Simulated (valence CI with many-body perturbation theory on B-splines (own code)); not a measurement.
**Lv111+: electric-dipole lines**

Method: relativistic CI+MBPT: three valence electrons over a frozen Dirac-Fock core [He], a basis of 11 s, 11 p, 9 d, 7 f, 5 g, 2 h, 1 i functions for each j, with the one-electron correlation potential Σ1, the two-electron term Σ2, the three-electron term Σ3, Breit, model QED; selected CI, second order for the rest (own B-spline code, finite nucleus).

The last digits are not significant, and no measured levels were compared; by estimate large intervals hold to a few tenths of a per cent, small ones and those within an open d or f shell to about a per cent. The start configuration was taken from a lighter ion of the sequence.

Lines 1 to 50 of 296 in falling wavelength, among levels below 3677.9 Ry, chosen from the strongest by gf and those to the six lowest levels. Wavelengths and rates use the calculated energies. Electric multipoles are in the length gauge, E1 and E2 with the static RPA response of the core. Weak lines are less certain than strong ones. Lines between different terms over intervals too small for the method are left out, as are lines whose strength nearly cancels.

Levels are named by their leading jj configuration (3d3/2^4 stands for four electrons in 3d with j = 3/2), which in mixed levels can hold well under half, so a name can repeat and another be missing. Letters in brackets count levels of one name in rising energy.

```
λ vac (nm)                       Upper                       Lower   A (s⁻¹)  log gf  Branch %
     7.571       (2p1/2^2 4f7/2) J=7/2       (2p1/2^2 4d5/2) J=5/2  3.90e+10   -0.57       0.0
     7.542      (2s 2p1/2 4f7/2) J=5/2      (2s 2p1/2 4d5/2) J=3/2  3.45e+10   -0.75       0.0
     7.503  (2s 2p1/2 4f7/2) J=7/2 [b]  (2s 2p1/2 4d5/2) J=5/2 [b]  3.64e+10   -0.61       0.0
     7.392  (2s 2p1/2 4f7/2) J=7/2 [a]  (2s 2p1/2 4d5/2) J=5/2 [a]  4.14e+10   -0.57       0.0
     7.305      (2s 2p1/2 4f7/2) J=9/2      (2s 2p1/2 4d5/2) J=7/2  4.34e+10   -0.46       0.0
     7.277          (2s^2 4f7/2) J=7/2          (2s^2 4d5/2) J=5/2  4.36e+10   -0.56       0.0
     4.652      (2s 2p1/2 2p3/2) J=5/2          (2s^2 2p3/2) J=3/2  2.79e+09   -2.27       0.4
     3.514      (2s 2p1/2 4f5/2) J=3/2      (2s 2p1/2 4d3/2) J=1/2  2.66e+11   -0.71       0.0
     3.496       (2p1/2^2 4f5/2) J=5/2       (2p1/2^2 4d3/2) J=3/2  3.67e+11   -0.39       0.0
     3.494  (2s 2p1/2 4f5/2) J=5/2 [b]  (2s 2p1/2 4d3/2) J=3/2 [b]  2.99e+11   -0.48       0.0
     3.460  (2s 2p1/2 4f5/2) J=5/2 [a]  (2s 2p1/2 4d3/2) J=3/2 [a]  3.67e+11   -0.40       0.0
     3.443      (2s 2p1/2 4f5/2) J=7/2      (2s 2p1/2 4d3/2) J=5/2  3.79e+11   -0.27       0.0
     3.439          (2s^2 4f5/2) J=5/2          (2s^2 4d3/2) J=3/2  3.84e+11   -0.39       0.0
     3.310       (2p1/2^2 4d5/2) J=5/2       (2p1/2^2 4p3/2) J=3/2  7.30e+11   -0.14       0.0
     3.296      (2s 2p1/2 4d5/2) J=7/2      (2s 2p1/2 4p3/2) J=5/2  7.18e+11   -0.03       0.0
     3.273  (2s 2p1/2 4d5/2) J=5/2 [a]  (2s 2p1/2 4p3/2) J=3/2 [a]  7.38e+11   -0.15       0.0
     3.257  (2s 2p1/2 4d5/2) J=5/2 [b]  (2s 2p1/2 4p3/2) J=3/2 [b]  6.35e+11   -0.22       0.0
     3.244      (2s 2p1/2 4d5/2) J=3/2      (2s 2p1/2 4p3/2) J=1/2  5.49e+11   -0.46       0.0
     3.238          (2s^2 4d5/2) J=5/2          (2s^2 4p3/2) J=3/2  7.69e+11   -0.14       0.0
     2.865  (2s 2p1/2 2p3/2) J=3/2 [b]          (2s^2 2p3/2) J=3/2  8.29e+09   -2.39       0.0
     2.814      (2s 2p1/2 2p3/2) J=1/2          (2s^2 2p3/2) J=3/2  1.25e+10   -2.53       0.0
     2.752          (2s 2p1/2^2) J=1/2          (2s^2 2p1/2) J=1/2  2.80e+10   -2.20     100.0
     2.749       (2p1/2^2 2p3/2) J=3/2  (2s 2p1/2 2p3/2) J=3/2 [b]  1.70e+10   -2.11       0.0
     2.008       (2p1/2^2 2p3/2) J=3/2      (2s 2p1/2 2p3/2) J=5/2  9.42e+10   -1.64       0.0
     1.918       (2p1/2^2 2p3/2) J=3/2  (2s 2p1/2 2p3/2) J=3/2 [a]  2.18e+10   -2.32       0.0
     1.404       (2p1/2^2 3d5/2) J=5/2       (2p1/2^2 3p3/2) J=3/2  2.15e+12   -0.42       0.0
     1.394  (2s 2p1/2 3d5/2) J=5/2 [a]  (2s 2p1/2 3p3/2) J=3/2 [a]  2.18e+12   -0.42       0.0
     1.392      (2s 2p1/2 3d5/2) J=7/2      (2s 2p1/2 3p3/2) J=5/2  2.21e+12   -0.29       0.0
     1.390  (2s 2p1/2 3d5/2) J=5/2 [b]  (2s 2p1/2 3p3/2) J=3/2 [b]  1.87e+12   -0.49       0.0
     1.387      (2s 2p1/2 3d5/2) J=3/2      (2s 2p1/2 3p3/2) J=1/2  1.75e+12   -0.69       0.0
     1.374          (2s^2 3d5/2) J=5/2          (2s^2 3p3/2) J=3/2  2.33e+12   -0.40       0.0
    0.7220  (2s 2p1/2 4d3/2) J=3/2 [b]  (2s 2p1/2 4p1/2) J=1/2 [b]  2.76e+13   -0.06       0.5
    0.7205      (2s 2p1/2 4d3/2) J=1/2  (2s 2p1/2 4p1/2) J=1/2 [b]  4.09e+13   -0.20       0.6
    0.7168  (2s 2p1/2 4p3/2) J=3/2 [b]     (2s 2p1/2 4s) J=1/2 [b]  3.05e+13   -0.03       3.2
    0.7164      (2s 2p1/2 4p3/2) J=1/2     (2s 2p1/2 4s) J=1/2 [b]  4.68e+13   -0.14       3.5
    0.7127          (2s^2 4d3/2) J=3/2          (2s^2 4p1/2) J=1/2  5.13e+13    0.19       0.9
    0.7125       (2p1/2^2 4d3/2) J=3/2       (2p1/2^2 4p1/2) J=1/2  5.17e+13    0.20       3.4
    0.7118       (2p1/2^2 4p3/2) J=3/2          (2p1/2^2 4s) J=1/2  5.61e+13    0.23       5.5
    0.7106  (2s 2p1/2 4d3/2) J=3/2 [a]  (2s 2p1/2 4p1/2) J=1/2 [a]  4.97e+13    0.18       1.8
    0.7106      (2s 2p1/2 4d3/2) J=5/2      (2s 2p1/2 4p1/2) J=3/2  5.19e+13    0.37       3.7
    0.7096  (2s 2p1/2 4p3/2) J=3/2 [a]     (2s 2p1/2 4s) J=1/2 [a]  5.50e+13    0.22       9.6
    0.7087          (2s^2 4p3/2) J=3/2             (2s^2 4s) J=1/2  5.77e+13    0.24      18.7
    0.7086      (2s 2p1/2 4p3/2) J=5/2         (2s 2p1/2 4s) J=3/2  5.77e+13    0.42      20.5
    0.7077  (2s 2p1/2 4p3/2) J=3/2 [b]         (2s 2p1/2 4s) J=3/2  2.57e+13   -0.11       2.7
    0.7075  (2s 2p1/2 4d3/2) J=3/2 [b]      (2s 2p1/2 4p1/2) J=3/2  2.33e+13   -0.16       0.4
    0.2997  (2s 2p1/2 3d3/2) J=3/2 [b]  (2s 2p1/2 3p1/2) J=1/2 [b]  9.08e+13   -0.31       0.6
    0.2991      (2s 2p1/2 3d3/2) J=1/2  (2s 2p1/2 3p1/2) J=1/2 [b]  1.24e+14   -0.48       0.8
    0.2958  (2s 2p1/2 3p3/2) J=3/2 [b]     (2s 2p1/2 3s) J=1/2 [b]  1.11e+14   -0.24      11.5
    0.2954      (2s 2p1/2 3p3/2) J=1/2     (2s 2p1/2 3s) J=1/2 [b]  1.63e+14   -0.37       7.9
    0.2926       (2p1/2^2 3d3/2) J=3/2       (2p1/2^2 3p1/2) J=1/2  1.75e+14   -0.05       7.1
```

Time and hardware: the run behind this took 1.8 min of wall time on one thread of Arm Neoverse V1. The host was shared with other jobs.
